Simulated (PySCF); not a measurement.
Isomers of C10H13N. Level of theory: PySCF, PBE0-D3(BJ)/def2-SVP geometry optimisation, gas phase. One conformer each; no zero-point energy, no entropy. No frequencies were run at this level. Point groups hold within 0.08 Å.

**Question.** Rank from lowest to highest electronic energy at this level (kcal/mol).
A. `[CH2:1]=[C:2]1[CH:3]=[C:4]([N:5]2[CH2:6][CH2:7][CH2:8][CH2:9]2)[C:10]1=[CH2:11]` with C3–C4–N5–C6 178°, C1–C2–C3–C4 180°, C4–N5–C6–C7 -168°, N5–C6–C7–C8 -31°, C6–C7–C8–C9 38°
B. `[N:1]#[C:2][CH2:3][C@@H:4]1[CH2:5][C@H:6]2[CH:7]=[CH:8][C@@H:9]1[CH2:10][CH2:11]2` with C2–C3–C4–C5 48°
C. `[CH3:1][N:2]1[CH2:3][CH2:4][CH2:5][c:6]2[cH:7][cH:8][cH:9][cH:10][c:11]21` with C1–N2–C3–C4 159°, N2–C3–C4–C5 59°, C3–C4–C5–C6 -48°, C4–C5–C6–C7 -160°
D. `[CH2:1]=[CH:2][c:3]1[cH:4][cH:5][c:6]([N:7]([CH3:8])[CH3:9])[cH:10][cH:11]1` with C1–C2–C3–C4 179° (4-dimethylaminostyrene)

**Answer.** C (0.0), B (25.6), D (26.1), A (63.0).

As drawn, the lowest has an aromatic ring, which the highest lacks; the highest has a four-membered ring and a C=C bond outside aromatic rings, which the lowest lacks. Neighbours under 2.5 kcal/mol apart (N#CC[C@@H]1C[C@H]2C=C[C@@H]1CC2 and C=Cc1ccc(N(C)C)cc1) can change places with a better method, another conformer or zero-point energy.

```json
{"SMILES": "CN1CCCc2ccccc21", "E (Eh)": "-442.83316", "E rel (kcal/mol)": "0.0", "dipole (D)": "2.02", "point group": "C1", "A, B, C (MHz)": "1811, 1083, 696.6"}
{"SMILES": "N#CC[C@@H]1C[C@H]2C=C[C@@H]1CC2", "E (Eh)": "-442.79242", "E rel (kcal/mol)": "25.6", "dipole (D)": "3.47", "point group": "C1", "A, B, C (MHz)": "2059, 960.0, 898.3"}
{"SMILES": "C=Cc1ccc(N(C)C)cc1", "E (Eh)": "-442.79155", "E rel (kcal/mol)": "26.1", "dipole (D)": "3.02", "point group": "near Cs", "A, B, C (MHz)": "3230, 577.2, 492.8"}
{"SMILES": "C=C1C=C(N2CCCC2)C1=C", "E (Eh)": "-442.73279", "E rel (kcal/mol)": "63.0", "dipole (D)": "4.15", "point group": "C1", "A, B, C (MHz)": "2787, 660.9, 545.2"}
```

Time and hardware: 4 timed runs behind this (PBE0-D3(BJ)/def2-SVP geometry optimisation; inputs of 24 atoms) needed 2.7 to 6.8 min of wall time each, on 1 to 2 threads of various AMD EPYC and Arm Neoverse processors (where recorded). Some hosts were shared with other jobs.
